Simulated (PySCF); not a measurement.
## One change to the structure, seen by NMR

Starting compound: `C#CCC(=C)C=C(F)F`, C7H6F2.

$^{1}$H NMR (400 MHz, computed): δ 5.96 (br s, 1H), 5.50 (br s, 1H), 5.34 (m, 1H), 3.35 (d, 2H), 1.74 (t, 1H). $^{13}$C{$^{1}$H} NMR (computed): δ 169.6 (C), 140.9 (C), 124.0 (CH2), 91.1 (CH), 84.7 (C), 80.6 (CH), 26.0 (CH2).

[PySCF: PBE0/pcSseg-1 with gauge-including orbitals; coordinates at the GFN2-xTB level; averaged over atoms made equivalent by symmetry, fast rotation or ring inversion; isolated molecule; a single conformation; non-relativistic Hamiltonian]

Scale: $^{1}$H and $^{13}$C vs TMS (reference shieldings calculated alike). Splittings of carbon signals by F and P are missing where no couplings were computed. Where no couplings were computed, multiplicities follow the n + 1 count of equivalent neighbours, and m marks all less simple cases (inequivalent or close neighbours, rings, F or P nearby). Shifts are as computed. Against solution values, carbons near 30 ppm lie about +3 ppm off and those near 130 ppm about +5 ppm. Of 1309 compounds with measured shifts, 239 miss one by over three times the rms of a fit or turn the order of signals round; such compounds aren't used in these exercises.

Task: What are the spectra after this edit: H2 added to a C-C multiple bond, giving `C#CCC(=C)CC(F)F`?

Result: $^{1}$H NMR (400 MHz, computed): δ 6.55 (m, 1H), 5.47 (m, 1H), 5.42 (m, 1H), 3.04 (d, 2H), 2.77 (m, 2H), 1.52 (t, 1H). $^{13}$C{$^{1}$H} NMR (computed): δ 149.0 (C), 124.9 (CH2), 123.8 (CH), 87.8 (C), 76.9 (CH), 50.6 (CH2), 27.1 (CH2).

Task: What are the spectra after this edit: H on C replaced by CH3, giving `C#C[C@H](C)C(=C)C=C(F)F`?

Result: $^{1}$H NMR (400 MHz, computed): δ 6.01 (br s, 1H), 5.44 (br s, 1H), 5.27 (m, 1H), 3.68 (m, 1H), 1.75 (d, 1H), 1.40 (d, 3H). $^{13}$C{$^{1}$H} NMR (computed): δ 168.3 (C), 148.9 (C), 124.2 (CH2), 91.3 (C), 90.1 (CH), 79.0 (CH), 31.6 (CH), 26.5 (CH3).

Task: What are the spectra after this edit: H2 added to a C-C multiple bond, giving `C=CCC(=C)C=C(F)F`?

Result: $^{1}$H NMR (400 MHz, computed): δ 5.91 (m, 1H), 5.60 (m, 1H), 5.39 (m, 1H), 5.17 (m, 1H), 5.16 (m, 1H), 5.12 (m, 1H), 3.17 (d, 2H). $^{13}$C{$^{1}$H} NMR (computed): δ 169.2 (C), 147.8 (CH), 147.8 (C), 123.9 (CH2), 121.4 (CH2), 90.5 (CH), 44.5 (CH2).

Task: What are the spectra after this edit: SiH2 inserted into a C-F bond, giving `C#CCC(=C)/C=C(/F)[SiH2]F`?

Result: $^{1}$H NMR (400 MHz, computed): δ 7.58 (m, 1H), 5.49 (m, 1H), 5.43 (m, 2H), 5.43 (m, 1H), 3.17 (d, 2H), 1.56 (t, 1H). $^{13}$C{$^{1}$H} NMR (computed): δ 170.5 (C), 145.1 (C), 137.8 (CH), 124.1 (CH2), 86.0 (C), 77.5 (CH), 30.4 (CH2).

Cost: 5 timed runs behind this (PBE0/pcSseg-1 NMR shielding; inputs of 15 to 18 atoms) took 49 to 78 s of wall time each (median 60 s), on one thread of Arm Neoverse N1. The hosts were shared with other jobs.
